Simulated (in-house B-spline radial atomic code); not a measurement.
Configurations of Md VI (Md5+), with energies counted from [Rn] 5f10. All numbers are computed (Dirac-Hartree-Fock, average of configuration; Fermi nucleus of rms radius 5.89206 fm) with an all-electron radial atomic-structure program (B-spline basis), not measured. Energies include first-order Breit, QED and recoil terms.

Occupations are held fixed; configurations that lie above the ionisation limit could autoionise.

```json
{"configuration": "[Rn] 5f9 9s1", "E - E(ref) (eV)": "59.367", "highest orbital": "9s1/2", "its <r> (bohr)": "6.795"}
{"configuration": "[Xe] 4f14 5d10 5f10 6s2 6p5 8s1", "E - E(ref) (eV)": "64.38", "highest orbital": "8s1/2", "its <r> (bohr)": "4.453"}
{"configuration": "[Rn] 5f9 8g1", "E - E(ref) (eV)": "69.75", "highest orbital": "8g7/2", "its <r> (bohr)": "13.9"}
{"configuration": "[Xe] 4f14 5d10 5f10 5g1 6s2 6p5", "E - E(ref) (eV)": "72.561", "highest orbital": "5g7/2", "its <r> (bohr)": "4.436"}
{"configuration": "[Xe] 4f14 5d10 5f10 6s2 6p5 9s1", "E - E(ref) (eV)": "74.279", "highest orbital": "9s1/2", "its <r> (bohr)": "6.822"}
{"configuration": "[Xe] 4f14 5d10 5f10 6s2 6p5 7g1", "E - E(ref) (eV)": "82.207", "highest orbital": "7g7/2", "its <r> (bohr)": "10.25"}
{"configuration": "[Xe] 4f14 5d9 5f10 6s2 6p6 7g1", "E - E(ref) (eV)": "217.01", "highest orbital": "7g7/2", "its <r> (bohr)": "10.22"}
```

Problem. Order these further configurations by energy, lowest first.
A. [Xe] 4f14 5d9 5f10 6s2 6p6 10g1
B. [Rn] 5f9 7g1
C. [Xe] 4f14 5d9 5f10 6s2 6p6 7p1
D. [Xe] 4f14 5d9 5f10 6s2 6p6 10s1
E. [Xe] 4f14 5d10 5f10 6s2 6p5 10s1

Solution. B (67.36 eV), E (79.691 eV), C (187.05 eV), D (214.45 eV), A (222.22 eV).

Problem. How far above the reference does [Rn] 5f9 6d1 lie?

Solution. 22.469 eV; its least bound orbital is 6d5/2 with <r> = 1.938 bohr.

Problem. How far above the reference does [Rn] 5f9 10d1 lie?

Solution. 68.117 eV; its least bound orbital is 10d5/2 with <r> = 12.61 bohr.

Problem. How far above the reference does [Xe] 4f14 5d10 5f10 6s2 6p5 6d1 lie?

Solution. 38.324 eV; its least bound orbital is 6d5/2 with <r> = 1.968 bohr.

Cost: 16 timed runs behind this took 3.1 to 8.5 s of wall time each (median 3.8 s), on one thread (processor not recorded).
